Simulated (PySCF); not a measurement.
Gas-phase reaction: Br₂ + 2 CF₄ ⇌ 2 CF₃Br + F₂

Energies from PySCF, thermal terms from the rigid-rotor harmonic-oscillator model, ideal gas at 1 bar. † marks an energy on the PBE0/def2-TZVP geometry and frequencies; other levels use their own. MP2 freezes the core. All species are closed-shell singlets. B3LYP is the form with VWN-RPA correlation. Br: all electrons, no relativistic terms. MP2 isn't extrapolated to the basis-set limit; its ΔH°(298 K) is 579.7 kJ in def2-SVP and 544.9 kJ in def2-TZVPP. The harmonic model lacks anharmonicity and excited electronic states, which grow with temperature; levels with a mode under 35 cm⁻¹ are left out.

ΔH° and ΔS° at 298 K: B3LYP/def2-TZVP† 529 kJ, 29 J/K; BLYP/def2-TZVP† 492 kJ, 29 J/K; MP2/def2-SVP† 580 kJ, 29 J/K; PBE/def2-SVP 523 kJ, 30 J/K.

Question: With the heat capacities included, give log10 K (1 bar) at 600, 800, 1200, 1400, 2500 K from B3LYP/def2-TZVP†, BLYP/def2-TZVP†, MP2/def2-SVP†, PBE/def2-SVP.

Answer: 
```json
[
 {"T (K)": "600", "B3LYP/def2-TZVP†": "-44.4", "BLYP/def2-TZVP†": "-41.2", "MP2/def2-SVP†": "-48.9", "PBE/def2-SVP": "-43.9"},
 {"T (K)": "800", "B3LYP/def2-TZVP†": "-32.9", "BLYP/def2-TZVP†": "-30.4", "MP2/def2-SVP†": "-36.2", "PBE/def2-SVP": "-32.5"},
 {"T (K)": "1200", "B3LYP/def2-TZVP†": "-21.3", "BLYP/def2-TZVP†": "-19.6", "MP2/def2-SVP†": "-23.5", "PBE/def2-SVP": "-21.0"},
 {"T (K)": "1400", "B3LYP/def2-TZVP†": "-17.9", "BLYP/def2-TZVP†": "-16.6", "MP2/def2-SVP†": "-19.8", "PBE/def2-SVP": "-17.7"},
 {"T (K)": "2500", "B3LYP/def2-TZVP†": "-9.2", "BLYP/def2-TZVP†": "-8.4", "MP2/def2-SVP†": "-10.2", "PBE/def2-SVP": "-9.0"}
]
```
